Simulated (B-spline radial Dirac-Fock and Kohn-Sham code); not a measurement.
**Magnetic form factor of the 5d shell of Es²³⁺**

System: Es²³⁺ in the configuration [Xe] 4f14 5d8.

Model: configuration-average Dirac-Fock orbitals. Program: a B-spline atomic structure program. ⟨j_K⟩ is the integral of the 5d radial density with the spherical Bessel function j_K(4πsr), s = sin θ/λ.

```
s (Å⁻¹)     ⟨j0⟩     ⟨j2⟩    ⟨j4⟩
      0   1.0000   0.0000  0.0000
   0.05   0.9902   0.0039  0.0000
    0.1   0.9614   0.0153  0.0001
   0.15   0.9148   0.0335  0.0004
    0.2   0.8529   0.0572  0.0012
   0.25   0.7783   0.0847  0.0029
    0.3   0.6946   0.1143  0.0056
   0.35   0.6052   0.1441  0.0098
    0.4   0.5136   0.1723  0.0155
   0.45   0.4234   0.1972  0.0229
    0.5   0.3374   0.2176  0.0320
    0.6   0.1873   0.2413  0.0540
    0.7   0.0758   0.2404  0.0788
    0.8   0.0058   0.2180  0.1025
    0.9  -0.0274   0.1804  0.1212
      1  -0.0329   0.1356  0.1323
    1.1  -0.0209   0.0912  0.1344
    1.2  -0.0009   0.0526  0.1281
    1.4   0.0371   0.0029  0.0972
    1.6   0.0535  -0.0109  0.0575
```

Radial moments of the shell: ⟨r²⟩ = 0.5329, ⟨r⁴⟩ = 0.3983, ⟨r⁶⟩ = 0.3846 in powers of bohr.

Values without a named source are computed, but for edge energies of neutral atoms, which are taken from tables.
